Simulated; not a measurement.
Series SnHX3: PBE0-D4/def2-SVP single points on relaxed structures, gas phase. Core potentials for Sn, no spin–orbit coupling. Binding counts from free atoms in the multiplicity of their measured ground term, without zero-point energy. The structures are stationary points that may keep the symmetry of their start.

Question: Estimate the order by LUMO (eV), lowest first.
A. SnH(OMe)3 (C3H10O3Sn) (singlet)
B. SnHBr3 (singlet)
C. SnH(NCO)3 (C3HN3O3Sn) (singlet)
D. SnHEt3 (C6H16Sn) (singlet)
E. SnH(OtBu)3 (C12H28O3Sn) (singlet)
F. SnH(NHtBu)3 (C12H31N3Sn) (singlet)
G. SnHF3 (singlet)

Answer: B (-2.66), G (-1.91), C (-1.82), A (-1.05), E (-0.84), F (0.28), D (1.27).

In full:

| species | atoms | state | geometry | HOMO (eV) | LUMO (eV) | gap (eV) | binding per atom (eV) | point group (within 0.1 Å) |
| --- | --- | --- | --- | --- | --- | --- | --- | --- |
| SnHBr3 | 5 | singlet | PBE0-D4/def2-SVP | -8.56 | -2.66 | 5.90 | 2.34 | C3v |
| SnHF3 | 5 | singlet | PBE0-D4/def2-TZVP | -10.83 | -1.91 | 8.92 | 3.09 | C3v |
| SnH(NCO)3 (C3HN3O3Sn) | 11 | singlet | r2SCAN-D4/def2-SVP | -8.81 | -1.82 | 6.99 | 5.05 | – |
| SnH(OMe)3 (C3H10O3Sn) | 17 | singlet | PBE-D4/def2-SVP | -7.67 | -1.05 | 6.62 | 3.74 | – |
| SnHEt3 (C6H16Sn) | 23 | singlet | r2SCAN-D4/def2-SVP | -7.15 | 1.27 | 8.42 | 3.87 | C3 |
| SnH(OtBu)3 (C12H28O3Sn) | 44 | singlet | PBE-D4/def2-SVP | -7.44 | -0.84 | 6.60 | 4.14 | – |
| SnH(NHtBu)3 (C12H31N3Sn) | 47 | singlet | PBE-D4/def2-SVP | -6.23 | 0.28 | 6.51 | 4.05 | – |

The gap (eV) runs from 5.90 (SnHBr3) to 8.92 (SnHF3).

Cost: 20 of the runs behind this (inputs of 5 to 47 atoms) took 0.75 to 61 s of wall time each (median 4.7 s), on 2 to 4 threads of various AMD EPYC, Arm Neoverse and Intel Xeon processors, plus one NVIDIA H100 GPU for 9 of the runs. The hosts and some GPUs were shared, so the times are rough. The program was a development build.
